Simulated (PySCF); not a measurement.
ethylene (C2H4), singlet, geometry from GFN2-xTB. Base run: DF-HF/aug-cc-pVDZ (PySCF).

The PySCF input:
```python
from pyscf import gto, scf
import numpy

mol = gto.Mole()
mol.atom = '''
    C    -0.013287   -0.006567    0.658005
    C     0.013287    0.006567   -0.658005
    H    -0.020896    0.901691    1.238223
    H    -0.028738   -0.926221    1.219823
    H     0.028738    0.926221   -1.219823
    H     0.020896   -0.901691   -1.238223
'''
mol.basis = 'aug-cc-pvdz'
mol.charge = 0
mol.spin = 0
mol.verbose = 4
mol.build()
print('smallest overlap eigenvalue', numpy.linalg.eigvalsh(mol.intor('int1e_ovlp'))[0])

mf = scf.RHF(mol)
mf = mf.density_fit(auxbasis='def2-universal-jkfit')
mf.kernel()
mf.analyze()
```

The base run was repeated with changes; each row names its change, and settings that it needs were set with it.

```csv
change,ΔE vs base (µEh),basis functions,orbitals kept,SCF cycles,outcome
base,0.0,82,82,8,converged
remove_linear_dep_ threshold = 1e-5,0.0,82,82,8,converged
remove_linear_dep_ threshold = 1e-2,-,82,-,50,not converged
remove_linear_dep_ threshold = 1e-3,-,82,-,50,not converged
uncontracted = on (with mol.basis = 'unc-aug-cc-pvdz'),-3040,114,114,8,converged
cart = on,-86.2,86,86,8,converged
remove_linear_dep_ threshold = 1e-8,0.0,82,82,8,converged
remove_linear_dep_ threshold = 1e-6,0.0,82,82,8,converged
remove_linear_dep_ threshold = 1e-4,-,82,-,50,not converged
```
